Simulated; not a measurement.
No2+, configuration [Rn] 5f14. Method: scalar-relativistic Kohn-Sham, HCTH/407, spin-unpolarised, spherical densities, finite nucleus; Fermi nuclear charge, rms radius 5.9 fm (estimated from 0.836 A^(1/3) + 0.57 fm); computed with a radial shooting solver on a logarithmic mesh with Libxc functionals.

Local quantities along the radius. ELF = 1/(1 + alpha^2) is the electron localisation function; alpha = (tau - tau_W)/tau_unif compares the Pauli kinetic energy density with that of the uniform gas. tau is taken from the large components.

```
   r/bohr * ELF (the largest magnitude, 1, reaches the edge; | marks zero)
0.0005676 |                                                      *
0.0007631 |                                                      *
 0.001018 |                                                      *
 0.001368 |                                                      *
  0.00184 |                                                      *
 0.002454 |                                                      *
 0.003299 |                                                      *
   0.0044 |                                                     *
 0.005916 |                                                    *
 0.007891 |                                                *
  0.01061 |                                  *
  0.01426 |                   *
  0.01902 |                    *
  0.02558 |                                 *
  0.03411 |                                        *
  0.04586 |                                 *
  0.06117 |                   *
  0.08224 |                           *
   0.1106 |                                     *
   0.1475 |                       *
   0.1983 |                      *
   0.2645 |                                      *
   0.3556 |                          *
   0.4742 |                  *
   0.6376 |                                  *
   0.8572 |                           *
    1.143 |                         *
    1.537 |                            *
     2.05 |                  *
    2.756 |   *
    3.676 *
    4.943 *
```

On this mesh the ELF has minima near r = 0.016, 0.061, 0.17, 0.41, 0.99 bohr, which separate the shells, and maxima near 0.034 (0.75), 0.11 (0.70), 0.26 (0.71), 0.64 (0.64), 1.5 (0.52).

Cost: the run behind this took 0.18 s on one thread (processor not recorded).
